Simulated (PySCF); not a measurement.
The numbers below are computed, except where a source is named.
**GeF3**

The system: GeF3, a small molecule (built as: Ge site whose three back bonds go to F, F, F); neutral, doublet. The structure was relaxed in the gas phase by PBE0-D3(BJ)/def2-SVP. No frequency run checks that it is a minimum.

SMILES: [F][Ge]([F])[F]

```xyz
4

Ge    0.009   -0.012    0.490
F    -0.222    1.573   -0.156
F    -1.250   -0.995   -0.169
F     1.491   -0.597   -0.175
```
(Å; atoms numbered from 1)

EPR values by unrestricted B3LYP, IGLO-III on F, def2-TZVP-core on Ge (-core: s and p functions uncontracted, three tight s functions added).

Q: Predict g and the largest hyperfine couplings. Where does the spin sit?

A: g = 1.9954, 1.9954, 2.0025. The spin sits on Ge1 (76 %, bonded to 3 F) by Mulliken populations.
```
atom  isotope  isotropic (MHz)  dipolar, principal values (MHz)
  F3      19F            276.1            -216.0, -215.3, 431.3
  F4      19F            276.0            -215.7, -215.1, 430.8
  F2      19F            275.0            -215.2, -214.6, 429.9
 Ge1     73Ge           -655.7                -41.0, 20.5, 20.5
```

Q: How do the isotropic couplings move with BHandHLYP?

A: F3 276.1 to 316.7 MHz, F4 276.0 to 316.6 MHz, F2 275.0 to 315.4 MHz, Ge1 -655.7 to -689.8 MHz.

Hyperfine couplings lack scalar relativity, which matters from Cu on.

Of two timed runs behind this (inputs of 4 atoms), the shorter took 81 s of wall time and the longer 87 s, on one thread of Arm Neoverse N1. The hosts were shared with other jobs.
